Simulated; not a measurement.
Results of a calculation; reference values are marked as such.
Minus the highest occupied eigenvalue as an estimate of the ionisation energy, Lr60+ to Lr79+. The LB94 potential has the -1/r tail that LDA and GGA lack but no energy functional. Level of theory: non-relativistic Kohn-Sham, LB94 model potential, spin-polarised, spherical densities, point nucleus; open shells are filled with parallel spins first (spin-orbit coupling, left out, can overturn this in heavy ions); relativity is left out, which matters for an element this heavy (a radial shooting solver on a logarithmic mesh with Libxc functionals).

| species | configuration | HOMO | -e(HOMO) (eV) | <r> (bohr) | IE, NIST (eV) | kind |
|---|---|---|---|---|---|---|
| Lr60+ | [Kr] 4d7 | 4d down | 3994.6 | 0.271 | 3996 | theory |
| Lr61+ | [Kr] 4d6 | 4d down | 4078.9 | 0.270 | 4082 | theory |
| Lr62+ | [Kr] 4d5 | 4d up | 4176.6 | 0.269 | 4165 | theory |
| Lr63+ | [Kr] 4d4 | 4d up | 4262.4 | 0.268 | 4360 | theory |
| Lr64+ | [Kr] 4d3 | 4d up | 4348.7 | 0.266 | 4448 | theory |
| Lr65+ | [Kr] 4d2 | 4d up | 4435.5 | 0.265 | 4540 | theory |
| Lr66+ | [Kr] 4d1 | 4d up | 4522.8 | 0.264 | 4630 | theory |
| Lr67+ | [Kr] | 4p | 4854.6 | 0.277 | 4990 | theory |
| Lr68+ | [Ar] 3d10 4s2 4p5 | 4p down | 4938.4 | 0.276 | 5070 | theory |
| Lr69+ | [Ar] 3d10 4s2 4p4 | 4p down | 5022.7 | 0.275 | 5160 | theory |
| Lr70+ | [Ar] 3d10 4s2 4p3 | 4p up | 5115.7 | 0.274 | 5250 | theory |
| Lr71+ | [Ar] 3d10 4s2 4p2 | 4p up | 5200.8 | 0.273 | 5920 | theory |
| Lr72+ | [Ar] 3d10 4s2 4p1 | 4p up | 5286.3 | 0.272 | 6030 | theory |
| Lr73+ | [Ar] 3d10 4s2 | 4s | 5505.4 | 0.277 | 6290 | theory |
| Lr74+ | [Ar] 3d10 4s1 | 4s up | 5592.4 | 0.276 | 6390 | theory |
| Lr75+ | [Ar] 3d10 | 3d | 9913.7 | 0.119 | 9920 | theory |
| Lr76+ | [Ar] 3d9 | 3d down | 10105.2 | 0.119 | 10110 | theory |
| Lr77+ | [Ar] 3d8 | 3d down | 10297.8 | 0.118 | 10310 | theory |
| Lr78+ | [Ar] 3d7 | 3d down | 10491.1 | 0.117 | 10520 | theory |
| Lr79+ | [Ar] 3d6 | 3d down | 10685.1 | 0.117 | 10720 | theory |

Reference values: NIST Atomic Spectra Database (exp. = measured, semi-emp. = semi-empirical, theory = theoretical value adopted there). Relativity is left out here, which matters for elements this heavy. Open shells are spherical and high-spin; term and fine-structure splittings are not resolved. For the highly charged ions the gap to NIST does not measure LB94 alone. Relativity, which these runs lack, binds the s electron of Lr74+ more strongly by about 470 eV (Dirac minus Schroedinger energy of a one-electron ion with the same level; inner penetration adds to it), while NIST minus -e(HOMO) is 797.56 eV. Steps in the NIST column where removal passes from j = l + 1/2 to j = l - 1/2 have no counterpart in these runs.

Run times: 20 timed runs behind this needed 0.1 to 0.25 s of wall time each (median 0.2 s), on one thread (processor not recorded).
